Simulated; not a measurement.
A set of 12 reactions (redistribution), with CCSD(T)/CBS values in kJ/mol:

| reaction | ΔE |
| --- | --- |
| `B[CH2][GeH2][F]` + `[NH2][Hf]([Cl])([Cl])[Cl]` → `B[CH2][GeH2][NH2]` + `[F][Hf]([Cl])([Cl])[Cl]` | -44.5 |
| `C[O][Al]([SH])[Br]` + `C[O][W](=[O])(=[O])[N](C)C` → `C[N](C)[Al]([SH])[Br]` + `C[O][W](=[O])(=[O])[O]C` | 23.9 |
| `[AlH2][SiH3]` + `NBOCN` → `N[SiH2][AlH2]` + `BOCN` | 67.6 |
| `O[AsH][GeH3]` + `[SiH3][SiH2]S` → `O[AsH2]` + `[SiH3][SiH2][S][GeH3]` | -20.3 |
| `CB(F)O[SiH3]` + `FC(F)(F)C1=CC(C(F)(F)F)=[O+][Al-]([F])([F])[O]1` → `C[B-]1(F)OC(C(F)(F)F)=CC(C(F)(F)F)=[O+]1` + `[F][Al]([F])[O][SiH3]` | 105.9 |
| `[CH3][Ga]([NH2])[Cl]` + `C[Se]CC#N` → `[CH3][Ga]([Cl])[C]#N` + `C[Se]CN` | 62.4 |
| `N[SiH2][Se][SiH3]` + `[AlH2][I]` → `N[SiH2]I` + `[AlH2][Se][SiH3]` | 4.6 |
| `CN[SiH](S)Cl` + `C[O][SnH2][OH]` → `CN[SiH](Cl)OC` + `[OH][SnH2][SH]` | -91.3 |
| `FC([SiH3])[SeH]` + `[F][GeH2][Cl]` → `[Cl][GeH2][SeH]` + `FC(F)[SiH3]` | 34.6 |
| `[CH3][Ga]([NH2])[Cl]` + `O[SiH](F)[SiH3]` → `[NH2][Ga]([F])[Cl]` + `C[SiH](O)[SiH3]` | 74.7 |
| `[F][Ge]1([Cl])[CH]=[CH]1` + `[OH][SnH]([OH])[OH]` → `[Cl][GeH]1[CH]=[CH]1` + `[OH][Sn]([OH])([OH])[F]` | -15.9 |
| `[F][Al]([SiH3])[Cl]` + `C[C](=N)[GeH3]` → `[CH3][Al]([SiH3])[Cl]` + `N=[C](F)[GeH3]` | 201.9 |

Computed with an electronic-structure code on PBE0-D4/def2-TZVP structures; ΔE is electronic, products minus reactants. CCSD(T)/CBS is the MP2 limit (def2-TZVPP, def2-QZVPP) plus CCSD(T) − MP2 in def2-TZVPP, frozen cores. This one scheme is used for every species. DFT in def2-TZVPP. B3LYP here is the variant with VWN-RPA as its local correlation; programs differ in this. def2 core potentials past Kr. For As, Br, Ga, Ge, Hf, I, Se, Sn, W outer-core shells are correlated without core-valence functions, which leaves a few kJ/mol of doubt a bond. Scalar relativity is left out up to krypton. One conformer a species, not always the lowest.

Q: Give the mean, mean absolute and largest difference (level minus CCSD(T)/CBS, kJ/mol) for: PBE-D4, PBE0-D4, B3LYP-D4, ωB97X-V, B2PLYP, PBE, r2SCAN, PBE0, HF/def2-TZVPP, SCS-MP2/def2-TZVPP, CCSD/def2-TZVPP, HF/CBS(def2), MP2/CBS(def2), CCSD/CBS(def2). (Best estimate.)

A: The calculation gave: 
```tsv
level	mean	mean absolute	largest
PBE-D4	-3.9	7.2	-26.5
PBE0-D4	-3.2	6.1	-20.4
B3LYP-D4	-1.4	5.1	-12.7
ωB97X-V	-2.8	4.9	-17.1
B2PLYP	-1.2	3.8	-8.0
PBE	-4.0	7.9	-27.9
r2SCAN	-2.5	5.8	-19.1
PBE0	-3.2	7.0	-21.5
HF/def2-TZVPP	-1.0	9.9	26.3
SCS-MP2/def2-TZVPP	-0.4	3.3	8.4
CCSD/def2-TZVPP	-0.7	3.6	9.2
HF/CBS(def2)	-0.5	9.3	28.1
MP2/CBS(def2)	1.1	3.3	8.0
CCSD/CBS(def2)	0.5	1.5	4.0
```

The largest T1 diagnostic in the set is 0.021, for `C[O][W](=[O])(=[O])[O]C` (customary mark 0.02).

CCSD(T)/CBS is a level of theory with its own doubt, and the functionals carry their triple-zeta basis error, so these figures describe this set and don't rank the functionals.

Wall times of runs on species here (4 to 20 atoms): PBE-D4/def2-TZVPP single point (47 runs), 0.6 to 5.5 s each on 2 to 11 threads, plus one NVIDIA H100 GPU for 6 of the runs; wB97X-V/def2-TZVPP single point (47 runs), 1.9 to 15 s each on 2 to 11 threads, plus one NVIDIA H100 GPU for 6 of the runs; MP2/def2-QZVPP single point (44 runs), 4.7 to 45 s each on 2 to 11 threads, plus one NVIDIA H100 GPU for 7 of the runs; PBE0-D4/def2-TZVP vibrational analysis (32 runs), 4.3 s to 5 min each on 2 to 4 threads, plus one NVIDIA H100 GPU for one of the runs. They ran on various AMD EPYC, Arm Neoverse and Intel Xeon processors (where recorded). Some hosts and some GPUs were shared, and the program was a development build.
